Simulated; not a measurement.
The californium ion Cf4+, 94 electrons, occupied as [Rn] 5f7.5 6d0.5 (fractional occupations, a model configuration). Method: scalar-relativistic Kohn-Sham, PBEsol, spin-unpolarised, spherical densities, finite nucleus; Fermi nuclear charge, rms radius 5.84 fm (estimated from 0.836 A^(1/3) + 0.57 fm); computed with a radial shooting solver on a logarithmic mesh with Libxc functionals.

Normalised radial functions P(r) = r R(r), r in bohr:

```
   r/bohr * 5p, o 5f (the largest magnitude, 1.41, reaches the edge; | marks zero, & curves that meet)
0.0009297                             &
  0.00126                             &
 0.001708                             &
 0.002296                             o*
 0.003112                             o*
 0.004217                             o*
  0.00567                             o *
 0.007684                             o  *
  0.01041                             o   *
  0.01411                             o     *
  0.01898                             o       *
  0.02572                             o        *
  0.03485                             o       *
  0.04686                             |o *
  0.06351                         *   | o
  0.08607                  *          |  o
   0.1157                  *          |     o
   0.1568                             *        o
   0.2125                             |          o  *
   0.2858                             |       o      *
   0.3873                         *   o
   0.5249     *            o          |
   0.7057  *       o                  |
   0.9564         o    *              |
    1.296              o         *    |
    1.743                    o       *|
    2.362                         o   *
    3.201                            o*
    4.303                             &
    5.832                             &
```

5p: eigenvalue -312.95 eV, 3 radial nodes at r = 0.0548, 0.157, 0.368 bohr, <r> = 0.665 bohr, 90 % of the charge inside 0.944 bohr. 5f: eigenvalue -51.381 eV, 1 radial node at r = 0.384 bohr, <r> = 1.07 bohr, 90 % of the charge inside 1.66 bohr.

The run behind this took 0.23 s (wall time) on one thread (processor not recorded).
